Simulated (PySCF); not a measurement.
MP2, SCS-MP2 and SOS-MP2 from spin components

System: H3BClN, singlet, at a GFN2-xTB geometry. Level: PySCF with MP2/aug-cc-pVDZ. Sums are taken with unrounded values, so a last digit can differ.

Here is a job for PySCF.
```python
from pyscf import gto, scf, mp

mol = gto.Mole()
mol.atom = '''
    B    -0.742075   -0.145454    0.168473
    H    -1.484232   -0.773562    0.818494
    Cl    0.957186   -0.371893    0.340916
    N    -1.191549    0.786020   -0.746715
    H    -2.163621    0.981850   -0.911504
    H    -0.573090    1.339033   -1.317921
'''
mol.basis = 'aug-cc-pvdz'
mol.charge = 0
mol.spin = 0
mol.verbose = 4
mol.max_memory = 1800
mol.build()

mf = scf.RHF(mol)
mf.kernel()

pt = mp.MP2(mf, frozen=7)
pt.kernel()
print('E(MP2) = %.10f' % pt.e_tot)
```

It gave an SCF energy of -540.486924 Eh, a same-spin correlation energy of -0.104441 Eh and an opposite-spin one of -0.310321 Eh.

Q: Work out the MP2, SCS-MP2 (6/5 and 1/3) and SOS-MP2 (1.3 and 0) correlation and total energies.

A: MP2: -0.310321 + (-0.104441) = -0.414763 Eh, total -540.901687 Eh, as the program printed. SCS-MP2: 1.2 × (-0.310321) + (-0.104441)/3 = -0.407199 Eh, total -540.894124 Eh. SOS-MP2: 1.3 × (-0.310321) = -0.403418 Eh, total -540.890342 Eh. Opposite spins carry 75 % of the MP2 correlation; same-spin pairs are already kept apart by exchange.
